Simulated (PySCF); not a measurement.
Molecule: SMILES F[C@H](COC)CF, C4H8F2O.

Bonds (- single, = double, # triple, : aromatic): C1-O2, O2-C3, C3-C4, C4-F5, C4-C6, C6-F7. C1 carries H8, H9, H10; C3 carries H11, H12; C4 carries H13; C6 carries H14, H15. Stereochemistry as in COC[C@@H](F)CF. H11, H15 are pro-R; H12, H14 are pro-S.

Frames of a GFN2-xTB Langevin trajectory at 400 K; GIAO PBE0/pcSseg-1 shieldings in PySCF 2.14, gas phase, non-relativistic; equivalent atoms averaged within each frame.

Scale: TMS for ¹³C (186.93 ppm), ¹H (31.72 ppm); ¹⁷O (336.08 ppm) against H2O; CFCl3 for ¹⁹F (170.95 ppm) (reference shieldings calculated alike). The references are static minima.

How do the shifts (ppm) fluctuate along the trajectory?

Answers


```
         time (fs)     C4     C6    C3    C1    O2      F5      F7   H15   H14  H8/H9/H10
               250   95.3   94.5  72.0  66.6  11.7  -218.3  -256.0  5.86  5.50       4.76
               425   92.9   95.2  79.6  62.9  14.3  -213.2  -236.9  4.11  4.54       3.93
               625   91.1   95.5  82.7  58.7  25.3  -229.3  -224.9  5.64  5.91       3.53
               800   90.2   80.0  83.1  67.0  31.1  -226.8  -241.1  5.24  4.33       4.42
              1000  105.5  100.1  77.9  71.1  17.6  -219.4  -219.1  5.59  7.43       3.94
    mean of frames   95.0   93.1  79.0  65.3  20.0  -221.4  -235.6  5.29  5.54       4.12
standard deviation    6.2    7.6   4.5   4.7   8.0     6.6    14.4  0.70  1.24       0.48
```

5 frames give an uncertainty of the mean of about the standard deviation over 2.2 at best, since frames this close in time may not be independent; classical motion lacks zero-point vibration, and the reference would need the same averaging.

Run times: 5 timed runs behind this (PBE0/pcSseg-1 NMR shielding; inputs of 15 atoms) took 16 to 18 s of wall time each (median 17 s), on one thread of AMD EPYC 7R43. The hosts were shared with other jobs, which can slow a run.
